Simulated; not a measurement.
Results of a calculation; reference values are marked as such.
As+, configuration [Ar] 3d10 4s2 4p2 (the NIST ground configuration). Code: a radial shooting solver on a logarithmic mesh with Libxc functionals. Model: Dirac Kohn-Sham, BLYP, spin-unpolarised, spherical densities, finite nucleus; open shells are shared between the two j in proportion to 2j + 1; Fermi nuclear charge, rms radius 4.0968 fm.

Radial electron density D(r) = 4 pi r^2 rho(r):

r (bohr)  D(r) (e/bohr)
0.00236           1.752
0.003173          2.950
0.004265          4.875
0.005735          7.859
0.00771           12.26
0.01037           18.28
0.01394           25.69
0.01874           33.39
0.02519           39.22
0.03387           40.75
0.04554           37.53
0.06122           33.47
0.08166           34.94
0.1098            42.99
0.1476            47.61
0.1984            39.15
0.2668            26.59
0.3587            25.94
0.4823            30.79
0.6484            25.13
0.8718            12.97
1.172             5.453
1.576             3.154
2.119             2.058
2.826            0.9544
3.799            0.2542
5.108           0.03460
6.867          0.001929

D(r) has 3 maxima, at r = 0.0318, 0.143, 0.494 bohr, and minima at 0.0669, 0.311 bohr, inside which lie 2.09, 10.97 electrons.

Cost: the calculation behind this needed 0.09 s (wall time) on one thread (processor not recorded).
